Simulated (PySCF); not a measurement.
## Si2GeH8N2F2

The system: Si2GeH8N2F2, a molecule drawn to mimic a surface site (built as: Ge site whose three back bonds go to NHSiH3, NHSiH3, F; end group F); neutral, singlet. The structure, one conformer, was relaxed in the gas phase by PBE0-D3(BJ)/def2-SVP. No frequency run checks that it is a minimum.

SMILES: [F][Ge]([F])([NH][SiH3])[NH][SiH3]

| atom | x (Å) | y (Å) | z (Å) |
| --- | --- | --- | --- |
| Ge1 | 0.774 | -0.292 | 1.272 |
| N2 | 0.758 | -1.414 | -0.122 |
| Si3 | -0.599 | -1.843 | -1.136 |
| N4 | -0.216 | 1.182 | 1.048 |
| Si5 | -0.325 | 2.190 | -0.374 |
| F6 | 0.221 | -0.985 | 2.756 |
| F7 | 2.447 | 0.014 | 1.587 |
| H8 | 1.643 | -1.896 | -0.261 |
| H9 | -0.982 | -3.279 | -0.981 |
| H10 | -0.288 | -1.600 | -2.577 |
| H11 | -1.733 | -0.974 | -0.707 |
| H12 | -0.675 | 1.490 | 1.902 |
| H13 | -1.752 | 2.407 | -0.762 |
| H14 | 0.391 | 1.459 | -1.459 |
| H15 | 0.309 | 3.528 | -0.171 |

Shieldings: GIAO PBE0/pcSseg-1. Shifts are against computed references at the same level: H TMS (σ 31.27 ppm), Si TMS (σ 352.0 ppm). Core levels by delta-SCF with SCAN, pcX-2 on the ionised atom and pcseg-1 elsewhere, spin-free X2C (2p3/2 is the spin-free 2p value less a third of a first-order spin-orbit splitting); from the vacuum level, for chosen atoms.

Question: Give the shieldings and core levels atom by atom.

Answer: 
```csv
atoms,bonded to,σ (ppm),δ (ppm),core level (eV)
Ge1,2 F + 2 N,1334.3,-,-
N2,1 Ge + 1 Si + 1 H,250.5,-,1s 404.89
Si3 Si5,1 N + 3 H,403.6,-51.6,2p3/2 107.48
N4,1 Ge + 1 Si + 1 H,250.7,-,1s 404.87
F6,1 Ge,327.3,-,1s 691.54
F7,1 Ge,326.9,-,1s 691.53
H8,1 N,31.02,0.25,-
H9 H10 H11,1 Si,26.49,4.78,-
H12,1 N,31.03,0.24,-
H13 H14 H15,1 Si,26.49,4.78,-
```

Values are those of this one static structure, with the three H of a rotating XH3 group averaged; atoms that internal rotation interchanges would show their mean in an NMR spectrum.

Question: By CAM-B3LYP/def2-SVPD (TDDFT singlets, Tamm-Dancoff triplets, ionisation by delta-SCF), where does absorption start, and what does vertical ionisation take?

Answer: The lowest singlet lies at 6.53 eV (f 0.013), the strongest of the first 6 at 7.85 eV (f 0.039), the lowest triplet at 6.10 eV; vertical ionisation takes 10.32 eV.

Shieldings and excitations lack spin-orbit coupling, which matters at and next to atoms heavier than Zn.

The 3 runs behind this took 4.6 min in all, one thread each of Arm Neoverse V2 on a shared host, launched as `OMP_NUM_THREADS=1 python cluster_run.py task.json out`.
